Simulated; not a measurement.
Coupled-cluster diagnostics for cis-Zr(py)2Cl4 (C10H10Cl4N2Zr).

Geometry of the singlet (PBE-D4/def2-SVP):

Cartesian coordinates in Å:
```
C -0.028 -1.668 -0.631
C 0.619 -2.428 -1.612
C 0.155 -2.365 -2.932
C -0.937 -1.535 -3.221
C -1.518 -0.796 -2.185
C 0.909 1.524 0.318
C 2.223 1.915 0.598
C 2.689 1.826 1.917
C 1.820 1.340 2.904
C 0.526 0.956 2.537
Cl -2.885 1.852 2.610
Cl -4.293 -0.471 -0.036
Cl -1.650 -1.480 2.192
Cl -2.048 2.177 -0.880
N -1.074 -0.860 -0.910
N 0.074 1.047 1.266
Zr -2.260 0.431 0.808
H 0.272 -1.716 0.427
H 1.470 -3.066 -1.331
H 0.635 -2.958 -3.726
H -1.343 -1.453 -4.239
H -2.365 -0.118 -2.368
H 0.485 1.613 -0.694
H 2.863 2.293 -0.212
H 3.713 2.135 2.174
H 2.133 1.254 3.954
H -0.184 0.552 3.273
```

In the def2 sets Zr takes a core potential; there is no spin–orbit coupling. Correlated methods freeze 32 core orbitals; core or outer-core shells of Zr are correlated, in sets that lack core-valence functions.

(1) Estimate the CCSD(T) correlation energy, the shares of MP2 and (T), T1 and the reference's ⟨S²⟩ for: charge 0, singlet, own geometry in def2-SVP; and the rough time on 2 threads of AMD EPYC 7R13 on a shared host and a share (18 GiB) of an NVIDIA H100 80GB HBM3.

Answers

(1) 
```
                          state     basis  correlation (eV)  MP2 share (%)  (T) share (%)     T1  ⟨S²⟩ (pure)  wall time                  remarks
charge 0, singlet, own geometry  def2-SVP           -71.256           92.3            4.0  0.015  0.00 (0.00)       47 s  restricted SCF unstable
```
Customary marks for T1 are 0.02 (closed shells), 0.045 (open shells) and about 0.05 (3d metals). T1 stays under 0.02 throughout.
